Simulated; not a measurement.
Input (RI-MP2/def2-QZVPPD): A basis named .json is the Basis Set Exchange file of that set.

Input:
```yaml
crystal:
  periodic: [false, false, false]
  atoms:
    - {symbol: Be, position_ang: [0.00000000, 0.00000000, 0.00000000]}
    - {symbol: H, position_ang: [0.00000000, 0.00000000, 1.33008694]}
    - {symbol: H, position_ang: [-0.00000000, -0.00000000, -1.33008694]}
basis:
  gaussian:
    orbitals: def2-QZVPPD.json
    fitting: {mean_field: def2-universal-jkfit, correlation: def2-QZVPPD-RIFIT.json}
total_charge: 1
magnetization: {spin_polarized: true, initial_magnetization: 1}
correlation: {method: mp2, electrons: outside_noble_gas}
```

Output:

```
WARN dft: RAYON_NUM_THREADS=1 ignored (pool sized by the plan → 1); use --threads N
Functional definition: HF
integrals: 0.01 GiB planned
87 factors; integrals over basis functions are off by at most 5.7e0 eV
231 factors; integrals over basis functions are off by at most 3.3e0 eV
mean field: 0.11 GiB planned
mean field evaluation 1: about -417.1647 eV, gradient 6.5e0 eV
mean field evaluation 2: about -417.7552 eV, gradient 2.7e0 eV
mean field evaluation 4: about -417.9004 eV, gradient 1.9e-1 eV
mean field evaluation 8: about -417.8062 eV, gradient 8.3e-1 eV
mean field evaluation 16: about -417.8934 eV, gradient 2.0e-1 eV
mean field -417.90124389 eV, -15.3575874493 hartree, gradient 4.5e-7 eV, S^2 0.825560; 2 other end points of the search recorded, 0 dependent functions left out
1 core orbitals not correlated
reference -417.90124389 eV, -15.3575874493 hartree; 2, 1 occupied and 99, 100 virtual orbitals, 231 factors
second order -0.93342024 eV of doubles, -0.00000000 eV of singles
Total energy: -418.83466413 eV, -15.3918900106 hartree
```
